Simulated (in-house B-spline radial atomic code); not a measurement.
The outermost shell (largest non-relativistic mean radius) with and without relativity; Dirac values are averaged over j. Computed with an all-electron radial atomic-structure program (B-spline basis): non-relativistic Hartree-Fock and Dirac-Hartree-Fock, averages of the configuration (point nuclei without relativity, finite nuclei with it).

For ions that NIST doesn't list, the configuration is carried over from the isoelectronic series.

```csv
ion,configuration,outermost shell,radius non-relativistic (bohr),radius Dirac (bohr),radius change (%),level non-relativistic (eV),level Dirac (eV),spin-orbit splitting (eV)
B4+,1s1,1s,0.3,0.29987,-0.044384,-340.142,-340.26,-
Ne4+,[He] 2s2 2p2,2s,0.76643,0.76522,-0.15895,-143.691,-143.91,-
Ca4+,[Ne] 3s2 3p4,3p,1.1679,1.1664,-0.13257,-86.053,-86.1,0.47026
Zn4+,[Ar] 3d8,3d,0.76406,0.7667,0.34495,-87.223,-86.677,0.4524
Cd4+,[Kr] 4d8,4d,1.1412,1.1484,0.62837,-72.143,-71.288,0.86323
Ba4+,[Kr] 4d10 5s2 5p4,5p,1.8124,1.7893,-1.2735,-59.005,-59.537,2.5409
Ir4+,[Xe] 4f14 5d5,5d,1.4585,1.4767,1.242,-58.582,-57.064,1.5086
Fr4+,[Xe] 4f14 5d10 6s2 6p3,6p,2.0904,2.0147,-3.6196,-51.073,-52.601,6.1359
Pu4+,[Rn] 5f4,6p,1.7464,1.6568,-5.1298,-64.112,-67.832,12.378
No4+,[Rn] 5f12,6p,1.5681,1.4502,-7.5185,-71.535,-78.809,20.754
Rf4+,[Rn] 5f14,6p,1.5333,1.4089,-8.1095,-73.123,-81.419,23.395
Ds4+,[Rn] 5f14 6d5 7s1,7s,2.6781,2.1973,-17.952,-40.076,-50.112,-
```

Timing: 24 timed runs behind this needed 0.01 to 2.1 s of wall time each (median 0.18 s), on one thread (processor not recorded).
